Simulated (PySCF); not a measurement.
Choosing a molecule for a target property.

Each SMILES stands for a single optimised conformer of the isolated species, non-relativistic unless stated; the electronic structure was computed with PySCF and density fitting.

The conformers computed, where there is a choice (atom-mapped SMILES and torsion angles):
- `[H]/[N:6]=[C:4](/[CH2:3][N:2]=[CH2:1])[CH3:5]`: C1–N2–C3–C4 121°, N2–C3–C4–C5 54°
- `[CH:1]#[C:2][C:3](=[CH2:4])[CH2:5][C:6]#[N:7]`: C2–C3–C5–C6 72°
- `[CH3:1][S:2][Si:3]([NH2:4])([NH2:5])[F:6]`: C1–S2–Si3–N4 -169°, H–N4–Si3–S2 -53°, H–N4–Si3–S2 83°, H–N5–Si3–S2 49°, H–N5–Si3–S2 -171°
- `[CH:1]#[C:2][C:3](=[CH2:4])[C:5]([CH3:6])=[S:7]`: C2–C3–C5–C6 3°
- `[O:1]=[C:2]=[C:3](/[CH:4]=[CH:5]/[F:6])[CH2:7][F:8]`: C2–C3–C4–C5 -171°, C2–C3–C7–F8 107°
- `[CH3:1][PH:2][C:3]([CH3:4])=[O:5]`: C1–P2–C3–C4 57°
- `[CH2:1]=[N:2][c:3]1[cH:4][s:5][cH:6][cH:7][c:8]1=[O:9]`: C1–N2–C3–C4 -136°

**Question.** Wanted: HOMO energy above -6.6 eV (PBE0/def2-SVPD) and lowest triplet excitation (Tamm–Dancoff) below 3.3 eV (TDA PBE0/def2-SVPD), at GFN2-xTB geometries. Which candidate meets both?
A. `c1c([SiH3])cpcn1`
B. `C#CC(=C)CC#N`
C. `CS[Si](N)(N)F`
D. `C#CC(=C)C(C)=S`
E. `[H]/N=C(\C)CN=C`
F. `O=C=C(/C=C/F)CF`

**Answer.** D. Computed values:
| species | HOMO energy | lowest triplet excitation (Tamm–Dancoff) |
| --- | --- | --- |
| C#CC(=C)CC#N | -7.63 eV | 3.45 eV |
| [H]/N=C(\C)CN=C | -7.31 eV | 4.07 eV |
| c1c([SiH3])cpcn1 | -7.12 eV | 3.21 eV |
| CS[Si](N)(N)F | -6.93 eV | 5.34 eV |
| O=C=C(/C=C/F)CF | -6.64 eV | 2.90 eV |
| C#CC(=C)C(C)=S | -6.47 eV | 1.61 eV |

**Question.** Wanted: HOMO–LUMO gap below 4 eV (PBE0/def2-SVPD) and lowest singlet excitation below 3.4 eV (TDDFT PBE0/def2-SVPD), at GFN2-xTB geometries. Which candidate meets both?
A. `[SiH3]c1cncpc1`
B. `C#CC(=C)CC#N`
C. `CS[Si](N)(N)F`
D. `[H]/N=C(\C)CN=C`
E. `CPC(C)=O`
F. `C#CC(=C)C(C)=S`
G. `O=C=C(/C=C/F)CF`

**Answer.** F. Computed values:
```csv
species,HOMO–LUMO gap,lowest singlet excitation
C#CC(=C)C(C)=S,3.60 eV,2.03 eV
O=C=C(/C=C/F)CF,5.03 eV,3.25 eV
[SiH3]c1cncpc1,5.17 eV,3.64 eV
CPC(C)=O,5.81 eV,3.90 eV
C#CC(=C)CC#N,6.21 eV,5.40 eV
[H]/N=C(\C)CN=C,6.75 eV,4.90 eV
CS[Si](N)(N)F,7.11 eV,5.80 eV
```

**Question.** Wanted: smallest rotational constant above 2.2 GHz (GFN2-xTB) and electronic spatial extent ⟨r²⟩ about the centre of nuclear charge below 700 bohr² (PBE0/def2-SVPD), at GFN2-xTB geometries. Which candidate meets both?
A. `O=C=C(/C=C/F)CF`
B. `[H]/N=C(\C)CN=C`
C. `C=Nc1csccc1=O`
D. `C#CC(=C)C(C)=S`
E. `C(=C)(CC#N)C#C`
F. `CPC(C)=O`

**Answer.** F. Computed values:
```
        species  smallest rotational constant  electronic spatial extent ⟨r²⟩ about the centre of nuclear charge
  C=Nc1csccc1=O                     0.839 GHz                                                         1300 bohr²
O=C=C(/C=C/F)CF                     0.897 GHz                                                         1142 bohr²
 C#CC(=C)C(C)=S                     1.151 GHz                                                          979 bohr²
 C(=C)(CC#N)C#C                     1.557 GHz                                                          775 bohr²
[H]/N=C(\C)CN=C                     2.001 GHz                                                          653 bohr²
       CPC(C)=O                     2.311 GHz                                                          581 bohr²
```

**Question.** Wanted: dipole moment above 2 D (PBE0/def2-SVPD) and static isotropic polarisability below 70 au (PBE0/def2-SVPD), at GFN2-xTB geometries. Which candidate meets both?
A. `CPC(C)=O`
B. `C#CC(=C)CC#N`
C. `C#CC(=C)C(C)=S`
D. `CS[Si](N)(N)F`
E. `[H]/N=C(\C)CN=C`
F. `[SiH3]c1cncpc1`

**Answer.** A. Computed values:
| species | dipole moment | static isotropic polarisability |
| --- | --- | --- |
| [H]/N=C(\C)CN=C | 0.99 D | 65.1 au |
| [SiH3]c1cncpc1 | 1.57 D | 103.7 au |
| CS[Si](N)(N)F | 1.78 D | 74.5 au |
| C#CC(=C)C(C)=S | 2.58 D | 93.8 au |
| CPC(C)=O | 3.18 D | 66.8 au |
| C#CC(=C)CC#N | 3.89 D | 72.8 au |

Time and hardware: 8 timed runs behind this (TDDFT PBE0/def2-SVPD; inputs of 12 to 14 atoms) needed 18 to 82 s of wall time each (median 24 s), on one thread of various Arm Neoverse and Intel Xeon processors (where recorded). Some hosts were shared with other jobs.
